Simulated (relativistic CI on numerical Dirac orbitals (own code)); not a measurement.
## Bh II: sensitivity of the levels to the model

Base calculation: Dirac-Coulomb-Breit CI, separate exchange-only KLI orbitals for each configuration, a model potential for QED, valence Slater integrals scaled by 0.85, P86 correlation energy added to each configuration.

Configurations in the expansion (outside the closed core [Rn] 5f14): 6d4 7s2, 6d5 7s, 6d6, 6d4 7s 7p, 6d3 7s2 7p, 6d5 7p, 6d4 7s 7d, 6d3 7s2 6f, 6d5 7d, 6d3 7s2 8s, 6d4 7s 8s, 6d3 7s2 8p, 6d5 6f, 6d5 8s, 6d3 7s2 7d, 6d3 7s2 9s, 6d4 7s 8p, 6d3 7s2 8d, 6d3 7s2 9p, 6d3 7s2 5g, 6d4 7s 6f, 6d3 7s2 7f, 6d3 7s2 10s, 6d4 7s 9s, 6d3 7s2 10p, 6d4 7p 7d, 6d3 7s2 8f, 6d2 7s2 6f 8s, 6d2 7s2 7p 8s, 6d2 7s2 7p2, 6d2 7s 7p3, 6d 7s2 7p3, 6d2 7s 7p2 7d, 6d 7s2 6f 7p2, 6d 7s2 7p2 8s. Double excitations out of closed p, d and f shells are left out; levels of such configurations are missing from the list, as are those of other unlisted configurations, and high levels can miss mixing partners.

Variants: (1) no correlation estimate. Shifts of the energy above 6d4 7s2 5D_0, in cm⁻¹, for the lowest level and the first level of each name with at least 55 % of one term (blank where a level changes its place among those of its configuration and J or its character, or is not in the variant):

| Level | Base | Δ(1) |
| --- | --- | --- |
| 6d4 7s2 5D_0 | 0.0 | 0.0 |
| 6d5 7s 7S_3 | 5165.3 | +1124.0 |
| 6d4 7s2 5D_1 | 5971.3 | +35.3 |
| 6d4 7s2 5D_2 | 9542.5 | +106.8 |
| 6d4 7s2 5D_3 | 11806.6 | +142.2 |
| 6d5 7s 5G_3 | 27153.3 |  |
| 6d5 7s 5G_6 | 27317.0 | +1007.2 |
| 6d5 7s 5G_5 | 28224.2 | +1004.5 |
| 6d4 7s2 3H_6 | 29353.8 | +100.7 |
| 6d5 7s 3I_5 | 38923.1 | +1101.2 |
| 6d5 7s 5F_1 | 39608.0 | +1040.9 |
| 6d5 7s 5F_5 | 40734.7 | +922.6 |
| 6d5 7s 5F_2 | 40884.1 | +1087.3 |

Correlation outside the listed configurations is missing or only estimated: errors of thousands of cm⁻¹ between configurations and terms are usual at this charge. Rates and lifetimes follow the computed energies and can be off by large factors. The fine structure of a lone outer electron comes out too small, for d and f at times inverted, and misplaced configurations move strength between like terms.

Ionisation energy from the two ground configurations alone: base 16.55 eV; no correlation estimate 15.53 eV. The NIST ASD value (semi-empirical) is 17.5 eV. The gap of more than 2 % comes from missing correlation, or from a tabulated value that is itself an estimate.

LS names give the leading component of a level, which can be under half, so a name can repeat, a term be missing and a line seem to break the LS rules.

Time and hardware: of two timed runs behind this, the shorter took 29 s of wall time and the longer 30 s, on one thread of Arm Neoverse N1. The hosts were shared with other jobs.
